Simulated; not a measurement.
System: ZrH4, net charge -1, doublet state. The spin state was set by rule; other spins were not relaxed. 
Structure (B3LYP-D3(BJ)/def2-TZVP minimum search):
```xyz
5

Zr     0.0000     0.0000     0.0000
H      0.9319     1.1945     1.2131
H      0.9552    -1.1829    -1.2063
H     -0.9467     1.2040    -1.1922
H     -0.9405    -1.2155     1.1853
```
Charge -1, spin multiplicity 2.

Property: vertical ionisation energy (to the singlet state of charge +0; each state is the SCF solution reached for its spin; the molecule has degenerate orbitals, so one determinant may break the symmetry), in eV. Correlated levels leave the core frozen unless marked. Open shells are spin-unrestricted. Spin-orbit coupling is left out. The frozen core is the preceding noble-gas configuration, with the filled d and f shells of earlier blocks. In def2 rows, elements after Kr have scalar-relativistic effective core potentials. Anions need diffuse functions: def2-D sets add few. 

```tsv
level	program	vertical ionisation energy (eV)
SVWN5/def2-TZVPD	unnamed code	…
PBE/def2-TZVPD	unnamed code	…
r2SCAN/def2-TZVPD	unnamed code	1.08
B3LYP/def2-TZVPD	unnamed code	1.11
BHLYP/def2-TZVPD	unnamed code	1.11
wB97M-V/def2-TZVPD	unnamed code	1.16
B2PLYP/def2-TZVPD	unnamed code	1.01
SCS-MP2/def2-TZVPPD	unnamed code	…
CCSD/def2-TZVPPD	unnamed code	1.01
CCSD/def2-QZVPPD	unnamed code	1.01
```

Task: Some entries are withheld; supply them.

Result: 
- SVWN5/def2-TZVPD, vertical ionisation energy (eV): 1.09
- PBE/def2-TZVPD, vertical ionisation energy (eV): 1.00
- SCS-MP2/def2-TZVPPD, vertical ionisation energy (eV): 0.86
